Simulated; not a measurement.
# Relative stability

Two relaxed structures of C₂H₃AlB, doublet (PBE0-D4/def2-TZVP; forces vanish, vibrations not checked).

A:

```xyz
7
angstrom
Al -1.0887 0.9375 -0.2310
C 0.1158 -0.2321 0.7016
C 0.8374 -0.9823 1.5130
B 1.2799 -1.0738 0.1265
H -0.6401 2.4374 -0.4341
H -2.3966 0.3017 -0.8450
H 1.8923 -1.3884 -0.8309
```

B:

```
7
angstrom
Al -0.9746 0.9743 -1.0442
C 0.3416 -0.3999 1.8651
C 1.0910 -1.0262 0.9978
B 0.1065 -0.0948 0.3812
H -0.4758 2.4067 -1.5132
H -2.3190 0.3750 -1.6389
H 0.0378 -0.1871 2.8792
```

Basis: def2-TZVPP; cores frozen in the correlated methods; orbitals are unrestricted. B3LYP uses VWN-RPA correlation.

(1) Which structure is lower at CCSD(T), and by how much? (To be estimated.)

No T1 diagnostic of these runs exceeds 0.021. ⟨S²⟩ of the unrestricted Hartree–Fock references: 0.78 (a pure state has 0.75).

## Answers

(1) By the calculation: A, by 0.492 eV (electronic energy, against the other). By their contacts, A is C₂H₃AlB ([AlH2][C]1[BH][C]1) and B is C₂H₃AlB ([AlH2][B]1[C][CH]1).

All methods give the same order:

```json
{"method": "PBE-D4", "E(B) − E(A) (eV)": "0.441"}
{"method": "r2SCAN-D4", "E(B) − E(A) (eV)": "0.511"}
{"method": "PBE0-D4", "E(B) − E(A) (eV)": "0.446"}
{"method": "B3LYP-D4", "E(B) − E(A) (eV)": "0.519"}
{"method": "wB97M-V", "E(B) − E(A) (eV)": "0.536"}
{"method": "HF", "E(B) − E(A) (eV)": "0.504"}
{"method": "MP2", "E(B) − E(A) (eV)": "0.567"}
{"method": "CCSD", "E(B) − E(A) (eV)": "0.486"}
{"method": "CCSD(T)", "E(B) − E(A) (eV)": "0.492"}
```

Labels in which every atom is bracketed show which atoms are joined, not bond orders.

For scale, one of the runs: CCSD(T)/def2-TZVPP, 177 basis functions, launched by `dft run in.yaml --threads 2 --pin off --events-out ev --progress --plain --max-ram 4352MiB`. Time: 89 s of wall clock on 2 CPU threads of an Arm Neoverse V1; the host was shared. Peak host memory: 3.8 GiB.
